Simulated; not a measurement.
Results of a calculation; reference values are marked as such.
Q: Ionisation of U55+, [Kr] 4d1, to U56+, [Kr], under several functionals. Dirac Kohn-Sham, spin-unpolarised, spherical densities, point nucleus; open shells fill j = l - 1/2 first; a radial shooting solver on a logarithmic mesh with Libxc functionals. Known Delta-SCF values: AM05 3308.1 eV; PBEsol 3307.8 eV; exchange-only LDA 3305.3 eV. What does BLYP give, and what is its highest occupied eigenvalue?

A: 3307.8 eV by Delta-SCF; the 4d3/2 eigenvalue is -3269.0 eV. NIST: 3301 eV (theoretical).

Beside tabulated values, note that spin-unpolarised runs miss the spin-polarisation part of the exchange energy of open shells.

Run times: 10 timed runs behind this took 0.09 to 0.11 s of wall time each (median 0.11 s), on one thread (processor not recorded).
